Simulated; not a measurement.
Ir LXIII, configuration [Ne] 3s2 3p3.

Calculated with a radial shooting solver on a logarithmic mesh with Libxc functionals: Dirac Kohn-Sham, BP86, spin-unpolarised, spherical densities, point nucleus; open shells fill j = l - 1/2 first.

Energy parts (hartree):
part                       energy
total                 -13467.9749
kinetic                15870.6776
electron-nucleus      -30439.3225
Hartree                 1273.4782
exchange-correlation    -172.8082

Orbitals (lengths in bohr, moments of r in powers of bohr; r(90%) holds 90 % of the orbital's charge):
[
 {"orbital": "1s1/2", "occ.": "2", "eigenvalue (hartree)": "-2980.433", "r(90%)": "0.0318", "small-component weight": "8.51e-02"},
 {"orbital": "2s1/2", "occ.": "2", "eigenvalue (hartree)": "-667.2964", "r(90%)": "0.113", "small-component weight": "1.98e-02"},
 {"orbital": "2p1/2", "occ.": "2", "eigenvalue (hartree)": "-648.9292", "r(90%)": "0.0987", "small-component weight": "1.98e-02"},
 {"orbital": "2p3/2", "occ.": "4", "eigenvalue (hartree)": "-587.6949", "r(90%)": "0.109", "small-component weight": "1.78e-02"},
 {"orbital": "3s1/2", "occ.": "2", "eigenvalue (hartree)": "-267.4423", "r(90%)": "0.256", "small-component weight": "7.73e-03"},
 {"orbital": "3p1/2", "occ.": "2", "eigenvalue (hartree)": "-260.6743", "r(90%)": "0.246", "small-component weight": "7.65e-03"},
 {"orbital": "3p3/2", "occ.": "1", "eigenvalue (hartree)": "-244.4525", "r(90%)": "0.262", "small-component weight": "7.13e-03"},
 {"orbital": "3d3/2", "occ.": "0", "eigenvalue (hartree)": "-235.5394", "r(90%)": "0.231", "small-component weight": "6.91e-03"},
 {"orbital": "3d5/2", "occ.": "0", "eigenvalue (hartree)": "-231.7340", "r(90%)": "0.235", "small-component weight": "6.77e-03"},
 {"orbital": "4s1/2", "occ.": "0", "eigenvalue (hartree)": "-142.0016", "r(90%)": "0.464", "small-component weight": "4.01e-03"}
]

The highest occupied level is 3p3/2 at -6651.9 eV. Summed over all electrons, <r^2> = 0.2140 bohr^2, which gives a Langevin (diamagnetic) susceptibility term of -0.169 x 10^-6 cm^3/mol. For comparison, the ionisation energy in NIST's Atomic Spectra Database is 6708 eV (theoretical). In exact Kohn-Sham theory the highest level is minus the ionisation energy, but local and semilocal functionals leave it too shallow, through self-interaction and a potential that decays too fast; potentials with the right tail come closer.

Beside tabulated values, note that spin-unpolarised runs miss the spin-polarisation part of the exchange energy of open shells.

Cost: the calculation behind this took 0.1 s on one thread (processor not recorded).
